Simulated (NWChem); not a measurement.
Species: BNH3Cl2F; SMILES of its parts ClB(Cl)F.N

```xyz
8

B      0.2649    -0.0001     0.1685
F      1.0947    -0.0008     1.2462
Cl    -0.7179    -1.5409    -0.0041
Cl    -0.7170     1.5416    -0.0028
N      1.2554     0.0002    -1.1313
H      0.7055     0.0308    -1.9916
H      1.8258    -0.8490    -1.1371
H      1.8670     0.8199    -1.1049
```
Atoms are numbered in this order, from 1.

Level: PBE0/def2-SVP (NWChem), optimised geometry, unscaled harmonic frequencies. 

```
frequency (cm⁻¹)  IR intensity (km/mol)
----------------  ---------------------
147                                 0.1
215                                 5.0
237                                10.5
308                                 7.2
350                                 0.1
382                                12.1
526                                 8.7
703                                89.1
755                               107.5
867                                69.3
983                               323.7
1204                              280.0
1322                              208.1
1594                               32.2
1603                               21.2
3470                               23.8
3597                               61.1
3612                               78.2
```

```yaml
zero_point_energy: 31.3 kcal/mol
thermal correction to the enthalpy at 298.15 K (with zero-point energy): 35.7 kcal/mol
heat capacity Cv: 20.3 cal/(mol K)
entropy at 298.15 K and 1 atm (symmetry number 1): 79.2 cal/(mol K)
dipole_moment: 6.56 D
```

Rigid rotor and harmonic oscillator.
